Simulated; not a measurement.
Th V, 86 electrons, occupied as [Rn]. All-electron calculation, Dirac Kohn-Sham, PBE, spin-unpolarised, spherical densities, point nucleus. Program: a radial shooting solver on a logarithmic mesh with Libxc functionals.

Radial electron density D(r) = 4 pi r^2 rho(r):

r (bohr),D(r) (e/bohr)
0.001564,36.64
0.002086,51.44
0.002804,70.55
0.00377,92.56
0.005029,114.0
0.006761,131.2
0.00909,138.1
0.01222,132.7
0.0163,122.9
0.02191,124.4
0.02946,147.0
0.03961,171.4
0.05283,164.9
0.07103,140.9
0.0955,151.5
0.1284,165.8
0.1713,124.0
0.2302,102.7
0.3096,118.8
0.4129,81.73
0.5551,42.88
0.7463,33.89
1.003,20.12
1.338,10.93
1.799,6.531
2.419,2.229
3.252,0.3035
4.338,0.01405
5.832,0.0001272

D(r) has 4 maxima, at r = 0.00916, 0.0436, 0.121, 0.302 bohr, and minima at 0.0187, 0.0769, 0.216 bohr, inside which lie 2.07, 10.96, 30.14 electrons.

Run time: the run behind this took 0.19 s of wall time on one thread (processor not recorded).
